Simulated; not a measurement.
Values are calculated unless marked as measured or tabulated.
Correlation energies from several functionals, in hartree. Species: Se4+ [Ar] 3d10 4s2; K [Ar] 4s1; No [Rn] 5f14 7s2. Code: a radial shooting solver on a logarithmic mesh with Libxc functionals. Model: non-relativistic Kohn-Sham, r2SCAN, spin-polarised, spherical densities, point nucleus; meta-GGA in the generalised Kohn-Sham scheme. Every spin shell is full or empty, so the densities are truly spherical. Functionals are evaluated on that one density, not self-consistently.

[
 {"functional": "PW92", "Se4+": "-2.8624", "K": "-1.4888", "No": "-10.973"},
 {"functional": "VWN5", "Se4+": "-2.8757", "K": "-1.4956", "No": "-11.016"},
 {"functional": "Wigner", "Se4+": "-1.6154", "K": "-0.94719", "No": "-5.5273"},
 {"functional": "Chachiyo", "Se4+": "-2.8228", "K": "-1.4627", "No": "-10.863"},
 {"functional": "PBEsol", "Se4+": "-1.7136", "K": "-0.84970", "No": "-7.3637"},
 {"functional": "LYP", "Se4+": "-1.5122", "K": "-0.78069", "No": "-5.6498"},
 {"functional": "P86", "Se4+": "-1.7052", "K": "-0.83449", "No": "-7.4076"},
 {"functional": "AM05", "Se4+": "-2.6428", "K": "-1.3538", "No": "-10.394"},
 {"functional": "TPSS", "Se4+": "-1.5001", "K": "-0.73466", "No": "-6.6150"},
 {"functional": "revTPSS", "Se4+": "-1.5207", "K": "-0.75194", "No": "-6.6640"},
 {"functional": "SCAN", "Se4+": "-1.5046", "K": "-0.72098", "No": "-6.6863"},
 {"functional": "r2SCAN", "Se4+": "-1.5154", "K": "-0.72785", "No": "-6.6915"},
 {"functional": "B95", "Se4+": "-1.8317", "K": "-0.85512", "No": "-8.2702"},
 {"functional": "Tao-Mo", "Se4+": "-1.4318", "K": "-0.67620", "No": "-6.4984"}
]

Timing: 3 timed runs behind this took 0.16 to 0.33 s of wall time each, on one thread (processor not recorded).
